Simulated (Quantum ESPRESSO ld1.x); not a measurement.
Input file for ld1.x (Quantum ESPRESSO 7.5):

```
 &input
    atom='Np',
    iswitch=1,
    rel=2,
    dft='PZ',
    config='[Ar] 3d9 4s0 4p0',
    rel_dist='average',
    verbosity='high',
    lsmall=.true.,
    prefix='ld1',
    max_out_wfc=37,
    file_charge='ld1.rho',
 /
```

Output (excerpt):

```
     Program LD1 v.7.5 starts

     --------------------------- All-electron run ----------------------------

     dirac relativistic calculation

     atomic number is 93.00
     dft =PZ   lsd =0 sic =0 latt =0  beta=0.20 tr2=1.0E-14
     Exchange-correlation= PZ
                           (   1   1   0   0   0   0   0)
     mesh =2143 r(mesh) =  99.82319 a.u. xmin = -8.00 dx = 0.00800
     1 Ry =  13.60569312 eV, c = 137.03599908

     n l j   nl                  e(Ry)          e(Ha)          e(eV)
     Spin orbit split results
     1 0 0.5 1S 1( 2.00)   -9064.243352279   -4532.121676140-123325.3134433
     2 0 0.5 2S 1( 2.00)   -1958.608635270    -979.304317635 -26648.2280395
     2 1 0.5 2P 1( 2.00)   -1902.783534581    -951.391767291 -25888.6888510
     2 1 1.5 2P 1( 4.00)   -1603.839015206    -801.919507603 -21821.3414596
     3 0 0.5 3S 1( 2.00)    -714.053339159    -357.026669580  -9715.1906060
     3 1 0.5 3P 1( 2.00)    -689.985896114    -344.992948057  -9387.7363617
     3 1 1.5 3P 1( 4.00)    -616.697523595    -308.348761798  -8390.5972557
     3 2 1.5 3D 1( 3.60)    -580.896423979    -290.448211990  -7903.4984809
     3 2 2.5 3D 1( 5.40)    -565.718656845    -282.859328423  -7696.9944390
     4 0 0.5 4S 1( 0.00)    -360.767076673    -180.383538337  -4908.4861341
     4 1 0.5 4P 1( 0.00)    -350.289206335    -175.144603168  -4765.9274457
     4 1 1.5 4P 1( 0.00)    -323.551948975    -161.775974488  -4402.1485271
     Averaged results
     1 0     1S 1( 2.00)   -9064.243352279   -4532.121676140-123325.3134433
     2 0     2S 1( 2.00)   -1958.608635270    -979.304317635 -26648.2280395
     2 1     2P 1( 6.00)   -1703.487188331    -851.743594166 -23177.1239234
     3 0     3S 1( 2.00)    -714.053339159    -357.026669580  -9715.1906060
     3 1     3P 1( 6.00)    -641.126981101    -320.563490551  -8722.9769577
     3 2     3D 1( 9.00)    -571.789763699    -285.894881849  -7779.5960558
     4 0     4S 1( 0.00)    -360.767076673    -180.383538337  -4908.4861341
     4 1     4P 1( 0.00)    -332.464368095    -166.232184048  -4523.4081666

     final scf error:  4.1E-16 reached in  17 iterations

     Etot =  -49554.793207 Ry,  -24777.396603 Ha, -674227.309143 eV

     Ekin =   62638.174655 Ry,   31319.087327 Ha,  852235.782136 eV
     Encl = -118654.211460 Ry,  -59327.105730 Ha,-1614372.788874 eV
     Eh   =    7067.198304 Ry,    3533.599152 Ha,   96154.131368 eV
     Exc  =    -605.954706 Ry,    -302.977353 Ha,   -8244.433773 eV
```

Run on one thread of a shared host, so times are rough (Intel(R) Xeon(R) Processor @ 2.60GHz): 0.47 s of CPU time, 0.84 s wall, 17 iterations on 2143 mesh points.
